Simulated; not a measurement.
Effect of the nuclear size on the francium ion Fr+, [Rn]. Method: Dirac Kohn-Sham, exchange-only LDA, spin-unpolarised, spherical densities, finite nucleus; Fermi nuclear charge, rms radius 5.6951 fm; computed with a radial shooting solver on a logarithmic mesh with Libxc functionals. The rms radius is varied about that value; shifts are against it.

| rms radius (fm) | total energy shift (eV) | density at nucleus (e/bohr^3) | 1s1/2 shift (meV) | 2s1/2 shift (meV) | 5p1/2 shift (meV) | 6s1/2 shift (meV) | 6p1/2 shift (meV) | 6p3/2 shift (meV) | 7s1/2 (empty) shift (meV) |
|---|---|---|---|---|---|---|---|---|---|
| 5.0117 | -49.9 | 4.336e+06 | -19600 | -3130 | -0.348 | -7.16 | 0.189 | 0.580 | -0.898 |
| 5.3135 | -28.3 | 4.212e+06 | -11100 | -1770 | -0.199 | -4.06 | 0.107 | 0.329 | -0.509 |
| 5.6951 | 0 | 4.069e+06 | 0.000 | 0.000 | 0.000 | 0.000 | 0.000 | 0.000 | 0.000 |
| 6.0539 | 27.5 | 3.948e+06 | 10800 | 1720 | 0.197 | 3.94 | -0.104 | -0.319 | 0.494 |
| 6.6348 | 73.7 | 3.771e+06 | 29000 | 4630 | 0.538 | 10.6 | -0.277 | -0.857 | 1.33 |

Slopes of the eigenvalues against <r^2> in GHz/fm^2, as finite differences over the two radii next to the reference (eigenvalue slopes, not the field-shift constants of lines): 1s1/2 629000, 2s1/2 101000, 5p1/2 11.4, 6s1/2 230, 6p1/2 -6.05, 6p3/2 -18.6, 7s1/2 (empty) 28.8.

Cost: 5 timed runs behind this took 0.17 to 0.18 s of wall time each (median 0.17 s), on one thread (processor not recorded).
